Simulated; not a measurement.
Problem. Charge is removed step by step from the 6p3/2 level of Po+, starting from [Hg] 6p(1/2: 2, 3/2: 1). Code: a radial shooting solver on a logarithmic mesh with Libxc functionals. Model: Dirac Kohn-Sham, PBE, spin-unpolarised, spherical densities, point nucleus. At the starting occupation the eigenvalue is -11.828 eV. Estimate the energy to remove one whole electron from this level, the eigenvalue at the end, and how far E(n) bends from a straight line.

Solution. Delta-SCF 15.729 eV; final eigenvalue -19.749 eV; the deviation from the straight line is -0.991 eV at 0.5 electron removed, the largest on the grid computed. Slater's transition state (half an electron removed) gives 15.699 eV. Integrating minus the eigenvalue over the occupation (Janak's theorem) gives 15.729 eV. The mean slope of the eigenvalue, de/dn, is 7.92 eV per electron. Ionisation energy of Po+ in the NIST Atomic Spectra Database: 19 eV (semi-empirical).

Beside tabulated values, note that spin-unpolarised runs miss the spin-polarisation part of the exchange energy of open shells.

Run times: 11 timed runs behind this took 0.26 to 0.27 s of wall time each (median 0.27 s), on one thread (processor not recorded).
